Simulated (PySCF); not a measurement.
Geometry:
```tsv
atom	x (Å)	y (Å)	z (Å)
Ga1	-0.518	-1.067	-2.182
O2	-0.473	-0.931	-0.072
C3	-0.018	-0.020	0.612
C4	-0.073	-0.119	2.100
C5	0.593	1.189	-0.015
H6	0.944	-0.031	2.514
H7	-0.649	0.730	2.503
H8	-0.528	-1.067	2.408
H9	-0.140	1.639	-0.704
H10	1.436	0.866	-0.647
H11	0.932	1.929	0.720
H12	1.048	-0.957	-2.418
H13	-1.350	0.258	-2.454
H14	-1.223	-2.465	-2.321
```

Geometry: PBE0-D3(BJ)/def2-SVP; GIAO shifts from PySCF 2.14, gas phase, non-relativistic, averaged over equivalent atoms.

At PBE0/pcSseg-1 (pcSseg-2 on Ga) (176 basis functions, 110 s wall time (85 s CPU) on 1 thread of an Intel Xeon, shared host):
| atoms | δ (ppm) |
| --- | --- |
| Ga1 | 331.4 |
| O2 | 564.0 |
| C3 | 228.7 |
| C4/C5 | 31.6 |
| H12/H13/H14 | 4.80 |
| H6/H7/H8/H9/H10/H11 | 2.49 |

δ = σ(ref) − σ, references computed at the same level: ⁷¹Ga (σref 1817.03) against [Ga(H2O)6]3+; ¹⁷O (σref 334.56) against H2O; TMS for ¹³C (σref 184.41) and ¹H (σref 31.27).

Question: Predict the values at PBE/pcSseg-1 (pcSseg-2 on Ga) on the same geometry.

Answer: 
```tsv
atoms	δ at PBE/pcSseg-1 (pcSseg-2 on Ga)	change
Ga1	328.8	-2.6
O2	567.1	+3.1
C3	224.3	-4.4
C4/C5	32.0	+0.4
H12/H13/H14	5.02	+0.22
H6/H7/H8/H9/H10/H11	2.49	+0.00
```

δ = σ(ref) − σ, references computed at the same level: ⁷¹Ga (σref 1747.17) vs [Ga(H2O)6]3+; H2O for ¹⁷O (σref 334.63); TMS for ¹³C (σref 180.03) and ¹H (σref 31.20).

The largest change is at C3 (carbon bonded to 2 C, O). Cost: 176 basis functions, 100 s wall time (77 s CPU) on 1 thread of an Intel Xeon, shared host.

Relativistic effects, spin–orbit coupling among them, are left out; they matter for Ga and for the light atoms bonded to it. Unscaled 17O shifts of doubly bonded oxygen tend to come out too high, by tens of ppm or more. Experimental scales use liquid or dissolved standards, which lie at an offset from isolated H2O (liquid H2O: subtract about 36 ppm).
